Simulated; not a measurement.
Reaction (ligand exchange at a Ge–C bond): `[OH][GeH]([SH])[CH2]F` + NH₃ → `[NH2][GeH]([OH])[SH]` + fluoromethane

Gas-phase electronic energies from the program, PBE0-D4/def2-TZVP geometries. CCSD(T)/CBS is the MP2 limit (def2-TZVPP, def2-QZVPP) plus CCSD(T) − MP2 in def2-TZVPP, frozen cores. This one scheme is used for every species. DFT in def2-TZVPP. B3LYP here is the variant with VWN-RPA as its local correlation; programs differ in this. For Ge outer-core shells are correlated without core-valence functions, which leaves a few kJ/mol of doubt a bond. Scalar relativity is left out up to krypton. Each species was taken in one conformer, which may not be the lowest.

`[OH][GeH]([SH])[CH2]F`:

Cartesian coordinates in Å:
```
O -0.628 -0.630 -1.718
Ge 0.336 0.181 -0.466
S -0.532 2.159 0.043
C 0.299 -0.862 1.206
F -0.995 -0.900 1.699
H -1.565 -0.624 -1.507
H 1.738 0.291 -1.079
H -0.232 2.688 -1.155
H 0.950 -0.415 1.963
H 0.628 -1.887 1.014
```

NH₃:

```xyz
4

N    -0.159    0.231    0.028
H    -0.104   -0.296    0.891
H    -0.526   -0.395   -0.679
H     0.789    0.460   -0.241
```

`[NH2][GeH]([OH])[SH]`:

```xyz
9

N    -0.314    1.271    1.089
Ge   -0.342   -0.051   -0.152
O    -0.511   -1.524    0.820
S     1.542   -0.206   -1.351
H     0.247    1.058    1.902
H    -0.096    2.197    0.751
H    -1.519    0.132   -1.120
H     0.082   -2.211    0.506
H     0.912   -0.665   -2.445
```

`CF`:

Z-matrix (Å, degrees):
```
C
F 1 1.376
H 1 1.092 2 109.1
H 1 1.092 2 109.1 3 -120.0
H 1 1.092 2 109.1 3 120.0
```

| species | B3LYP energy (Eh) |
| --- | --- |
| `[OH][GeH]([SH])[CH2]F` | -2691.59377 |
| NH₃ | -56.58862 |
| `[NH2][GeH]([OH])[SH]` | -2608.38957 |
| `CF` | -139.80812 |

Task: Work out ΔE.

Result: ΔE = (-2608.38957) + (-139.80812) − (-2691.59377) − (-56.58862) = -0.01530 Eh = -9.6 kcal/mol. CCSD(T)/CBS gives -9.6 kcal/mol.

Largest T1 diagnostic among the species: 0.012.

From PBE to PBE0 (25 % exact exchange), in def2-TZVPP and without D4, ΔE moves by −1.1 kcal/mol. In def2-TZVPP, CCSD(T) changes the Hartree–Fock value by +3.4 kcal/mol (the triples alone add +0.3 kcal/mol) and MP2 changes it by +2.9 kcal/mol.

Wall times of runs on species here (4 to 10 atoms): PBE0-D4/def2-TZVPP single point (4 runs), 0.46 to 3.8 s each on 2 to 4 threads; PBE0-D4/def2-TZVP vibrational analysis (3 runs), 7.5 s to 1.9 min each on 2 to 4 threads; CCSD(T)/def2-QZVPP single point (2 runs), 10 to 16 s each on 2 threads; PBE0-D4/def2-TZVP relaxation (4 runs), 2.4 s to 5.1 min each on 2 to 4 threads; MP2/def2-QZVPP single point (2 runs), 19 to 25 s each on 4 threads; CCSD(T)/def2-TZVPP single point (4 runs), 1.5 s to 4.3 min each on 2 to 4 threads. They ran on AMD EPYC 7R13 or Arm Neoverse V1 (where recorded). Some hosts were shared, so the times are rough. The program was a development build.
